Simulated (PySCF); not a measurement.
Ionisation energy of Ra⁵¹⁺ by level of theory

Ra⁵¹⁺ [Kr] 4d1 [4d3/2^1, M_J = 3/2] → Ra⁵²⁺ [Kr], as a difference of total energies. Calculation: PySCF 2.14, in an even-tempered Gaussian basis (16 s from 7.7 bohr⁻², ratio 2.8; 14 p from 10 bohr⁻², ratio 2.8; 9 d from 10 bohr⁻², ratio 2.8; 3 f from 36 bohr⁻², ratio 3); the two-component X2C-1e Hamiltonian. Correlated levels: [Ar] 3d10 frozen; the 96 highest virtual spinors dropped. "Screened" scales the spin-orbit matrix elements by Boettger's factors to mimic the two-electron term; Breit and QED terms are absent.

| method | ionisation energy (eV) |
| --- | --- |
| GHF (spin-free) | 2848.3 |
| GMP2 (spin-free) | 2848.1 |
| GHF (screened spin-orbit) | 2877.2 |
| GMP2 (screened spin-orbit) | 2877.1 |

Breit and QED terms and the two-electron picture change are absent.

The spin-free rows lack the spin-orbit shift.

For comparison: 2876 ± 4 eV (theoretical estimate listed by NIST; NIST Atomic Spectra Database, ionization energies).
